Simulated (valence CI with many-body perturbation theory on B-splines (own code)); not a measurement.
Which ion has this spectrum?

A relativistic CI+MBPT calculation for an atom or ion with 49 electrons gives these levels (cm⁻¹):

```csv
J,Parity,E,g
9/2,odd,0,0.82
3/2,odd,73505,0.81
5/2,odd,121596,0.81
11/2,odd,234734,0.98
9/2,odd,272098,0.99
13/2,odd,299410,0.99
5/2,odd,300904,1.00
3/2,odd,303727,1.25
7/2,odd,304375,0.98
15/2,odd,333059,1.01
7/2,odd,338883,1.06
5/2,odd,359198,1.08
1/2,odd,359407,0.22
3/2,odd,360373,1.04
```

The energies are calculated, and their last digits are not significant.

Task: Which is it?
A. Db56+
B. Hs59+
C. No53+
D. Lr54+

Result: A. Db56+, ground level (4f5/2^3) J=9/2.

Cost: the run behind this needed 54 s (wall time) on one thread of Intel Xeon at 2.3 GHz. The host was shared with other jobs, which can slow a run.
